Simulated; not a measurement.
Values are calculated unless marked as measured or tabulated.
Kinetic energies: the exact non-interacting value of the Kohn-Sham orbitals and orbital-free approximations, as 100 (|E| - |E exact|)/|E exact|, negative where the magnitude is too small. Species: Rg [Rn] 5f14 6d10 7s1; Sn3+ [Kr] 4d10 5s1; Hg [Hg]; Ne9+ 1s1; Rn3+ [Hg] 6p3. Level of theory: non-relativistic Kohn-Sham, r2SCAN, spin-polarised, spherical densities, point nucleus; meta-GGA in the generalised Kohn-Sham scheme (a radial shooting solver on a logarithmic mesh with Libxc functionals). Every spin shell is full or empty, so the densities are truly spherical. Functionals are evaluated on that one density, not self-consistently.

| functional | Rg | Sn3+ | Hg | Ne9+ | Rn3+ |
|---|---|---|---|---|---|
| exact (hartree) | 40075.5 | 6021.27 | 18408.9 | 50.0001 | 21864.4 |
| Thomas-Fermi | -4.14 | -5.28 | -4.61 | -8.25 | -4.49 |
| von Weizsacker | -68.30 | -58.40 | -64.58 | 0.00 | -65.43 |
| TF + vW | +27.56 | +36.32 | +30.80 | +91.75 | +30.08 |
| TF + vW/9 | -0.62 | -0.66 | -0.68 | +2.87 | -0.65 |
| TF + vW/5 | +2.20 | +3.04 | +2.47 | +11.75 | +2.42 |
| LC94 | +0.05 | +0.09 | +0.02 | +2.35 | +0.04 |
| APBEK | +0.06 | +0.14 | +0.05 | +2.19 | +0.07 |
| revAPBEK | +0.17 | +0.32 | +0.19 | +3.08 | +0.20 |
| Perdew 92 | -0.61 | -0.65 | -0.67 | +2.89 | -0.64 |
| Thakkar | -0.85 | -0.55 | -0.78 | +2.54 | -0.78 |
| Pearson | -0.74 | -0.90 | -0.83 | -2.23 | -0.80 |
| LKT | +14.09 | +19.23 | +15.92 | +62.76 | +15.51 |
| PG1 | +10.95 | +15.12 | +12.41 | +55.46 | +12.09 |
| DePristo-Kress | -0.19 | -0.07 | -0.19 | +3.06 | -0.18 |
| Ernzerhof | -0.44 | -0.38 | -0.47 | +6.83 | -0.45 |

Cost: 5 timed runs behind this took 0.09 to 0.58 s of wall time each (median 0.42 s), on one thread (processor not recorded).
